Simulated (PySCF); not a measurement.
C₃H₉BO, SMILES B(C)(O)CC.

Coordinates come from a B3LYP-D3(BJ)/def2-SVP optimisation. One conformer was computed; it need not be the lowest.

Vertical ionisation energy (IE) and electron affinity (EA) in eV. Rows of orbital energies are one-electron estimates. Where ΔSCF, EOM or ADC give a negative EA the extra electron is unbound and the value depends on the basis.

```csv
level,IE,EA
"−ε(HOMO), −ε(LUMO), ωB97X/def2-TZVP (PySCF)",[?],[?]
"−ε(HOMO), −ε(LUMO), PBE/def2-TZVP (PySCF)",6.66,0.40
```

Complete the blanks. (Estimate from the structure and the level; the computed values follow.)


- −ε(HOMO), −ε(LUMO), ωB97X/def2-TZVP (PySCF), IE: 10.51
- −ε(HOMO), −ε(LUMO), ωB97X/def2-TZVP (PySCF), EA: -2.59
